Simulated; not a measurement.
Isolated molecules relaxed with PBE0-D4/def2-TZVP; ΔE leaves out vibrations. CCSD(T)/CBS is the MP2 limit (def2-TZVPP, def2-QZVPP) plus CCSD(T) − MP2 in def2-TZVPP, frozen cores. This one scheme is used for every species. Functionals use def2-TZVPP. B3LYP here is the variant with VWN-RPA as its local correlation; programs differ in this. Each species was taken in one conformer, which may not be the lowest.

`O=CC(F)[SiH2]Cl` + BH₃ → `BC(C=O)[SiH2]Cl` + H–F  (formal exchange of groups at a C–F bond)

| level | ΔE (kJ/mol) | difference from CCSD(T)/CBS |
| --- | --- | --- |
| PBE-D4 | -139.8 | 5.3 |
| r2SCAN-D4 | -136.9 | 8.2 |
| PBE0-D4 | -142.2 | 2.9 |
| B3LYP-D4 | -128.5 | 16.6 |
| B2PLYP | -130.0 | 15.1 |
| PBE | -133.7 | 11.4 |
| r2SCAN | -135.3 | 9.8 |
| B3LYP | -118.6 | 26.5 |
| HF/def2-TZVPP | -104.7 | 40.4 |
| MP2/def2-TZVPP | -155.6 | -10.5 |
| SCS-MP2/def2-TZVPP | -139.4 | 5.7 |
| CCSD/def2-TZVPP | -136.5 | 8.6 |
| HF/def2-QZVPP | -105.2 | 39.9 |
| MP2/def2-QZVPP | -158.1 | -13.0 |
| HF/CBS(def2) | -105.2 | 39.9 |
| CCSD/CBS(def2) | -140.6 | 4.5 |
| CCSD(T)/CBS | -145.1 | 0 |

Largest T1 diagnostic among the species: 0.014.

In def2-TZVPP, CCSD(T) changes the Hartree–Fock value by −36.2 kJ/mol (the triples alone add −4.5 kJ/mol) and MP2 changes it by −50.9 kJ/mol. The D4 term adds −9.9 kJ/mol with B3LYP and −5.4 kJ/mol with PBE0; it sums over pairs of atoms, weighted by their polarisabilities, and B3LYP, whose exchange is more repulsive, gets the larger term.

CCSD(T)/CBS has its own doubt, a few kJ/mol and more with outer-core shells, so smaller differences from it don't rank the levels.

Wall-clock times of runs on species here (2 to 12 atoms): PBE-D4/def2-TZVPP single point (4 runs), 0.2 to 3.9 s each on 2 to 4 threads; CCSD(T)/def2-QZVPP single point (2 runs), 0.75 to 4.6 s each on 2 threads; PBE0-D4/def2-TZVP vibrational analysis (3 runs), 1.2 s to 2.5 min each on 2 to 4 threads; CCSD(T)/def2-TZVPP single point (4 runs), 0.25 s to 6.5 min each on 2 to 4 threads. They ran on AMD EPYC 7B13 or Arm Neoverse V1 (where recorded). Some hosts were shared, so the times are rough. The program was a development build.
